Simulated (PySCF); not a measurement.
PySCF input:

```python
from pyscf import gto, scf, dft

mol = gto.M(
    atom='''
    Sn   -0.00000000   -0.00000000   -0.00000000
    H     0.62512032   -0.47874728    1.49682175
    H    -0.36569028    1.62694844   -0.28241660
    H    -0.25943004   -1.14820116   -1.21440515
    ''',
    basis='def2-tzvpd',
    ecp='def2-tzvp',
    charge=1,
    spin=0,
    verbose=4,
)

mf = dft.RKS(mol, xc='m062x').density_fit(auxbasis='def2-universal-jkfit')
mf.grids.level = 4
mf.conv_tol = 1e-9
mf.max_cycle = 100
mf.max_memory = 1500
mf.kernel()
if not mf.converged:
    mf = mf.newton()
    mf.kernel(mf.make_rdm1())
mf.analyze()
```

Predict the final energy.

-215.68500 Eh (M06-2X/def2-TZVPD).
